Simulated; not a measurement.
Reactions of CH$_{5}$Cl$_{2}$NSi, SMILES `N[SiH2]C(Cl)Cl`.

Gas-phase electronic energies from the program, PBE0-D4/def2-TZVP geometries. CCSD(T)/CBS is the MP2 limit (def2-TZVPP, def2-QZVPP) plus CCSD(T) − MP2 in def2-TZVPP, frozen cores. This one scheme is used for every species. Functionals use def2-TZVPP. Elements past krypton have def2 core potentials. For I outer-core shells are correlated without core-valence functions, which leaves a few kJ/mol of doubt a bond. Each species was taken in one conformer, which may not be the lowest.

```json
{"reaction": "`N[SiH2]C(Cl)Cl` + `N[SiH](N)F` → `N[SiH2]N[SiH](N)F` + `ClCCl`", "CCSD(T)/CBS(def2) (kJ/mol)": "-69"}
{"reaction": "`N[SiH2]C(Cl)Cl` + `[SiH3]S` → `N[SiH2]S[SiH3]` + `ClCCl`", "CCSD(T)/CBS(def2) (kJ/mol)": "-69"}
{"reaction": "`N[SiH2]C(Cl)Cl` + `[SiH3]S` → `N[SiH2]S` + `[SiH3]C(Cl)Cl`", "CCSD(T)/CBS(def2) (kJ/mol)": "4"}
{"reaction": "`N[SiH2]C(Cl)Cl` + `ClC(Cl)I` → `N[SiH2]I` + `ClC(Cl)C(Cl)Cl`", "CCSD(T)/CBS(def2) (kJ/mol)": "-125"}
{"reaction": "`N[SiH2]C(Cl)Cl` + H₂O → `OC(Cl)Cl` + `N[SiH3]`", "CCSD(T)/CBS(def2) (kJ/mol)": "?"}
{"reaction": "`N[SiH2]C(Cl)Cl` + `N[SiH2]S` → `N[SiH2]S[SiH2]N` + `ClCCl`", "CCSD(T)/CBS(def2) (kJ/mol)": "-77"}
{"reaction": "`N[SiH2]C(Cl)Cl` + `BNC` → `BN(C)[SiH2]N` + `ClCCl`", "CCSD(T)/CBS(def2) (kJ/mol)": "-45"}
{"reaction": "`N[SiH2]C(Cl)Cl` + `N[SiH](O)Cl` → `N[SiH2]O[SiH](N)Cl` + `ClCCl`", "CCSD(T)/CBS(def2) (kJ/mol)": "?"}
```

(1) Fill in the missing values. (Estimate.)

Largest T1 diagnostic: 0.012, for `BNC`.

Answers

(1) The program gave: `N[SiH2]C(Cl)Cl` + H₂O → `OC(Cl)Cl` + `N[SiH3]`: +70.3 kJ/mol; `N[SiH2]C(Cl)Cl` + `N[SiH](O)Cl` → `N[SiH2]O[SiH](N)Cl` + `ClCCl`: -122.8 kJ/mol.

Wall times of runs on species here (3 to 14 atoms): PBE0-D4/def2-TZVPP single point (19 runs), 0.2 to 5.5 s each on 2 to 4 threads, plus one NVIDIA H100 GPU for 3 of the runs; PBE0-D4/def2-TZVP vibrational analysis (13 runs), 0.8 s to 2.2 min each on 2 to 4 threads. They ran on various AMD EPYC, Arm Neoverse and Intel Xeon processors (where recorded). Some hosts and some GPUs were shared, so the times are rough. The program was a development build.
